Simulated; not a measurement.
Results of a calculation; reference values are marked as such.
Q: Md5+, configuration [Rn] 5f10. Code: a radial shooting solver on a logarithmic mesh with Libxc functionals. Model: Dirac Kohn-Sham, LB94 model potential, spin-unpolarised, spherical densities, finite nucleus; open shells fill j = l - 1/2 first; Fermi nuclear charge, rms radius 5.89 fm (estimated from 0.836 A^(1/3) + 0.57 fm). Some entries of the table are withheld. Estimate them.

| orbital | occ. | eigenvalue (Ry) | <r^2> (bohr^2) | r(max) (bohr) |
|---|---|---|---|---|
| 1s1/2 | 2 | -10750.76 | 0.0001984 | 0.006772 |
| 2s1/2 | 2 | -2089.133 | 0.002872 | 0.04178 |
| 2p1/2 | 2 | -2026.321 | 0.001925 | 0.02883 |
| 2p3/2 | 4 | -1570.482 | 0.003078 | 0.03905 |
| 3s1/2 | 2 | -547.1957 | (1) | 0.1187 |
| 3p1/2 | 2 | -517.2879 | 0.01656 | 0.1090 |
| 3p3/2 | 4 | -409.8202 | 0.02255 | 0.1290 |
| 3d3/2 | 4 | -362.1748 | 0.01672 | 0.09845 |
| 3d5/2 | 6 | -341.6802 | 0.01828 | 0.1036 |
| 4s1/2 | 2 | -150.8388 | 0.08527 | 0.2633 |
| 4p1/2 | 2 | -136.7756 | 0.08381 | 0.2581 |
| 4p3/2 | 4 | -107.6100 | 0.1092 | 0.2960 |
| 4d3/2 | 4 | -85.19745 | 0.1060 | 0.2826 |
| 4d5/2 | 6 | -80.04189 | 0.1136 | 0.2930 |
| 4f5/2 | 6 | -50.55880 | 0.1019 | 0.2436 |
| 4f7/2 | 8 | -49.11033 | 0.1054 | 0.2481 |
| 5s1/2 | 2 | -39.07516 | 0.3438 | 0.5324 |
| 5p1/2 | 2 | -33.19267 | 0.3644 | 0.5420 |
| 5p3/2 | 4 | -25.42094 | 0.4771 | 0.6177 |
| 5d3/2 | 4 | -16.75162 | (2) | 0.6519 |
| 5d5/2 | 6 | -15.60375 | (3) | 0.6751 |
| 6s1/2 | 2 | -9.83255 | 1.560 | 1.097 |
| 6p1/2 | 2 | -7.94838 | 1.854 | (4) |
| 6p3/2 | 4 | -6.51832 | 2.516 | (5) |
| 5f5/2 | 6 | -5.95509 | 1.083 | 0.7813 |
| 5f7/2 | 4 | -5.76800 | 1.136 | 0.7964 |
| 6d3/2 | 0 | (6) | 3.971 | 1.684 |
| 6d5/2 | 0 | (7) | 4.250 | 1.750 |
| 7s1/2 | 0 | -3.95486 | 6.651 | 2.349 |

A: 
(1) 3s1/2 <r^2> (bohr^2): 0.01868
(2) 5d3/2 <r^2> (bohr^2): 0.5692
(3) 5d5/2 <r^2> (bohr^2): 0.6137
(4) 6p1/2 r(max) (bohr): 1.175
(5) 6p3/2 r(max) (bohr): 1.369
(6) 6d3/2 eigenvalue (Ry): -4.29227
(7) 6d5/2 eigenvalue (Ry): -4.15158

The calculation behind this needed 0.26 s (wall time) on one thread (processor not recorded).
